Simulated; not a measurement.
Reactions of FH3SiTe, SMILES `F[SiH2][TeH]`.

Calculated with an electronic-structure code (gas phase, PBE0-D4/def2-TZVP geometries, no zero-point term in ΔE). CCSD(T)/CBS is the MP2 limit (def2-TZVPP, def2-QZVPP) plus CCSD(T) − MP2 in def2-TZVPP, frozen cores. This one scheme is used for every species. DFT in def2-TZVPP. Elements past krypton have def2 core potentials. For Te outer-core shells are correlated without core-valence functions, which leaves a few kJ/mol of doubt a bond. Each species was taken in one conformer, which may not be the lowest.

```
                                                                   reaction  B2PLYP (kcal/mol)
                 `F[SiH2][TeH]` + `O[SiH](O)O` → `O[SiH](O)O[SiH2]F` + H₂Te              -17.2
                 `F[SiH2][TeH]` + `C[SiH2]N` → `F[SiH3]` + `C[SiH](N)[TeH]`               -1.5
                   `F[SiH2][TeH]` + `BN[SiH3]` → `BN([SiH3])[SiH2]F` + H₂Te                0.6
            `F[SiH2][TeH]` + `O=C=C[SiH3]` → `[SiH3][SiH2][TeH]` + `O=C=CF`               75.1
`F[SiH2][TeH]` + `C[SiH2]B1N[SiH2]1` → `[TeH]B1N[SiH2]1` + `C[SiH2][SiH2]F`                2.2
   `F[SiH2][TeH]` + `C[SiH]1[O][AlH]1` → `C[SiH]1[O][Al]1[TeH]` + `F[SiH3]`              -15.2
    `F[SiH2][TeH]` + `[SiH3]OC[SiH2]S` → `F[SiH2][SiH2]S` + `[SiH3]OC[TeH]`               22.2
             `F[SiH2][TeH]` + `N[Si](O)(O)F` → `O[Si](O)(F)N[SiH2]F` + H₂Te               -4.6
      `F[SiH2][TeH]` + `CN[Si](O)(F)Cl` → `O[Si](F)(Cl)[TeH]` + `CN[SiH2]F`                2.2
        `F[SiH2][TeH]` + `COC([SiH3])=S` → `COC(=S)[TeH]` + `F[SiH2][SiH3]`               18.4
```

Give the CCSD(T)/CBS values in the same order. (Best estimate.)

The calculation gave: -16.2, -2.4, 0.1, 74.4, 2.2, -15.3, 21.7, -4.0, 2.2, 18.7 kcal/mol.

Largest T1 diagnostic: 0.017, for `COC([SiH3])=S`.

Wall times of runs on species here (3 to 13 atoms): PBE0-D4/def2-TZVPP single point (28 runs), 0.25 to 12 s each on 2 to 4 threads, plus one NVIDIA H100 GPU for one of the runs; PBE0-D4/def2-TZVP vibrational analysis (20 runs), 1.5 s to 4.9 min each on 2 to 4 threads. They ran on various AMD EPYC, Arm Neoverse and Intel Xeon processors (where recorded). Some hosts and some GPUs were shared, and the program was a development build.
